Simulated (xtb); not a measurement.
H₃Si₂, charge +1, singlet, geometry from GFN2-xTB (a state made from the parent by changing its charge); xtb with GFN2-xTB.

xtb was given this input:
```
$ xtb mol.xyz --gfn 2 --chrg 1 --json

# file mol.xyz
5

Si     1.36772088    -0.02471399    -0.02393030
Si    -1.05300966     0.01902733     0.01842396
H     -1.44822553     1.41063739    -0.23624940
H     -1.45380218    -0.43904159     1.35527507
H     -1.50392935    -0.89198248    -1.04193694
```

What the program printed (banner, timings and long lists left out):

```
   ID    Z sym.   atoms
    1   14 Si     1, 2
    2    1 H      3-5

           -------------------------------------------------
          |                Calculation Setup                |
           -------------------------------------------------

           -------------------------------------------------
          |                 G F N 2 - x T B                 |
           -------------------------------------------------

          ...................................................
          :                      SETUP                      :
          :.................................................:
          :  # basis functions                  23          :
          :  # atomic orbitals                  21          :
          :  # shells                            9          :
          :  # electrons                        10          :
          :  max. iterations                   250          :
          :  Hamiltonian                  GFN2-xTB          :
          :  restarted?                      false          :
          :  GBSA solvation                  false          :
          :  PC potential                    false          :
          :  electronic temp.          300.0000000     K    :
          :  accuracy                    1.0000000          :
          :  -> integral cutoff          0.2500000E+02      :
          :  -> integral neglect         0.1000000E-07      :
          :  -> SCF convergence          0.1000000E-05 Eh   :
          :  -> wf. convergence          0.1000000E-03 e    :
          :  Broyden damping             0.4000000          :
          :  net charge                          1          :
          :  unpaired electrons                  0          :
          ...................................................

 iter      E             dE          RMSdq      gap      omega  full diag
   1     -4.4884307 -0.448843E+01  0.186E+01    1.03       0.0  T
   2     -4.5185513 -0.301206E-01  0.131E+01    1.06       1.0  T
   3     -4.4799171  0.386342E-01  0.470E+00    1.09       1.0  T
   4     -4.4534817  0.264354E-01  0.863E+00    2.00       1.0  T
   5     -4.5168428 -0.633612E-01  0.195E+00    1.60       1.0  T
   6     -4.5234754 -0.663259E-02  0.647E-01    1.49       1.0  T
   7     -4.5246302 -0.115475E-02  0.256E-01    1.46       1.0  T
   8     -4.5249606 -0.330457E-03  0.190E-01    1.43       1.0  T
   9     -4.5249612 -0.503858E-06  0.309E-02    1.44       1.4  T
[...]
         :: total energy              -4.495305992703 Eh    ::
[...]
       ...                                ...                  ...
        21                          0.4876197              13.2688
      -------------------------------------------------------------
                  HL-Gap            0.0528697 Eh            1.4387 eV
             Fermi-level           -0.5412847 Eh          -14.7291 eV

     #   Z          covCN         q      C6AA      α(0)
     1  14 Si       0.893     0.577   213.286    31.736
     2  14 Si       3.644     0.442    99.020    19.082
     3   1 H        0.917    -0.006     3.170     2.785
     4   1 H        0.917    -0.006     3.170     2.785
     5   1 H        0.917    -0.006     3.170     2.785

 Mol. C6AA /au·bohr⁶  :        882.978962
 Mol. C8AA /au·bohr⁸  :      50799.408820
 Mol. α(0) /au        :         59.171824

Wiberg/Mayer (AO) data.
largest (>0.10) Wiberg bond orders for each atom

 ---------------------------------------------------------------------------
     #   Z sym  total        # sym  WBO       # sym  WBO       # sym  WBO
 ---------------------------------------------------------------------------
     1  14 Si   1.230 --     2 Si   1.014
     2  14 Si   3.590 --     1 Si   1.014     3 H    0.859     4 H    0.859
                             5 H    0.859
     3   1 H    1.000 --     2 Si   0.859
     4   1 H    1.000 --     2 Si   0.859
     5   1 H    1.000 --     2 Si   0.859
 ---------------------------------------------------------------------------

Topologies differ in total number of bonds
Writing topology from bond orders to xtbtopo.mol

molecular dipole:
                 x           y           z       tot (Debye)
 q only:        0.663      -0.012      -0.012
   full:        0.503      -0.009      -0.009       1.279
molecular quadrupole (traceless):
                xx          xy          yy          xz          yz          zz
 q only:        5.523      -0.150      -2.762      -0.145       0.003      -2.762
  q+dip:        4.747      -0.129      -2.374      -0.125       0.002      -2.374
   full:        0.816      -0.022      -0.408      -0.021       0.000      -0.408

           -------------------------------------------------
          | TOTAL ENERGY               -4.495305992703 Eh   |
          | GRADIENT NORM               0.000051322774 Eh/α |
          | HOMO-LUMO GAP               1.438656563821 eV   |
           -------------------------------------------------

normal termination of xtb
```
